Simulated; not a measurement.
Someone proposes this structure and relaxes it. C2H6OSi2 (intended: SMILES C1=C[SiH2][SiH2]O1), positions of C2 and O5 exchanged.

```xyz
11

C     -0.0232     1.5653    -0.3325
C      1.2628     1.0169    -0.2583
Si    -0.7811    -0.9868     0.2360
Si     1.3770    -0.6769     0.0986
O     -1.0916     0.7866    -0.1314
H     -0.1485     2.6171    -0.5524
H     -2.0962     1.1847    -0.1829
H     -1.2126    -1.3398     1.5963
H     -1.2930    -1.8570    -0.8327
H      2.0432    -0.8972     1.3905
H      1.9631    -1.4129    -1.0311
```
Charge 0, spin multiplicity 1.

The numbers are results of B3LYP (VWN5)/def2-TZVP, restricted as run, not measurements.

After 20 energy evaluations the energy has fallen by 98.7 kcal/mol and it rearranges. Against the start: No longer counted as bonds: C1–O5 (1.34 → 4.15 Å). The end point (Cs): first-order saddle, 60i cm⁻¹. The lowest imaginary mode moves mainly H8, H9, H10, H11. The symmetry of the start probably held the run here.
Followed downhill from there, the structure relaxes by a further 1.34 kcal/mol and now the bonds are those of the previous point (now against before: another conformation, C–Si–Si–O torsions 66° against 0°). The end point (C1): minimum.

Final geometry:
```xyz
11

C      1.4649     2.3484    -1.0045
C      1.3398     1.2775    -0.4629
Si    -1.1077    -1.1108     0.0594
Si     1.0981    -0.3443     0.3465
O     -2.1018    -0.0768     0.8904
H      1.5802     3.2935    -1.4800
H     -3.0523    -0.2039     0.8302
H     -1.2209    -2.5018     0.5799
H     -1.4619    -1.1585    -1.3849
H      1.4323    -0.2206     1.7854
H      2.0257    -1.3257    -0.2697
```

Another start of this set ends 17.7 kcal/mol lower at this level (the intended structure, SMILES C1=C[SiH2][SiH2]O1; Cs). Bonds are judged by distance (1.2 times the sum of covalent radii, 1.32 for bridging hydrogen, 1.5 where pieces are held stiffly; atoms across a flat four-ring of two O, N, S or halogen bridges, and doubly bridged s-block atoms, are not joined).
